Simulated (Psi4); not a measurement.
C2H2N3, charge -1, singlet, at a GFN2-xTB geometry (a state made from the parent by changing its charge) (a gas-phase anion, which may not be bound at this level). Base run: M06-2X/6-311++G** (Psi4 1.11).

The Psi4 input:
```
memory 2 GB

molecule {
-1 1
  C     1.03122527    0.26943619   -0.15666116
  N     0.07689921    1.17287628    0.12394473
  C    -0.98983936    0.36178684    0.22336621
  N    -0.72726811   -0.91718413    0.02493251
  N     0.60301301   -0.97797007   -0.22520459
  H     2.06709405    0.54175000   -0.31383194
  H    -1.98391828    0.72685719    0.44789311
}

set basis 6-311++g**

energy('m06-2x')
print_variables()
```

Variants of this job, named by their change:

```json
[
 {"change": "base", "ΔE vs base (mEh)": "0.000", "basis functions": "124", "orbitals kept": "124", "SCF cycles": "9"},
 {"change": "s_tolerance = 1e-4 (with s_orthogonalization canonical)", "ΔE vs base (mEh)": "0.020", "basis functions": "124", "orbitals kept": "123", "SCF cycles": "9"},
 {"change": "puream = off", "ΔE vs base (mEh)": "-1.828", "basis functions": "129", "orbitals kept": "129", "SCF cycles": "9"},
 {"change": "s_orthogonalization = partialcholesky", "ΔE vs base (mEh)": "0.000", "basis functions": "124", "orbitals kept": "124", "SCF cycles": "9"},
 {"change": "s_tolerance = 1e-2 (with s_orthogonalization canonical)", "ΔE vs base (mEh)": "4.306", "basis functions": "124", "orbitals kept": "113", "SCF cycles": "9"},
 {"change": "s_orthogonalization = symmetric", "ΔE vs base (mEh)": "0.000", "basis functions": "124", "orbitals kept": "124", "SCF cycles": "9"},
 {"change": "s_tolerance = 1e-3 (with s_orthogonalization canonical)", "ΔE vs base (mEh)": "0.174", "basis functions": "124", "orbitals kept": "120", "SCF cycles": "9"},
 {"change": "s_tolerance = 1e-5 (with s_orthogonalization canonical)", "ΔE vs base (mEh)": "0.000", "basis functions": "124", "orbitals kept": "124", "SCF cycles": "9"},
 {"change": "s_tolerance = 1e-6 (with s_orthogonalization canonical)", "ΔE vs base (mEh)": "0.000", "basis functions": "124", "orbitals kept": "124", "SCF cycles": "9"}
]
```

A gas-phase anion may not be bound at this level; its values then depend on the basis.
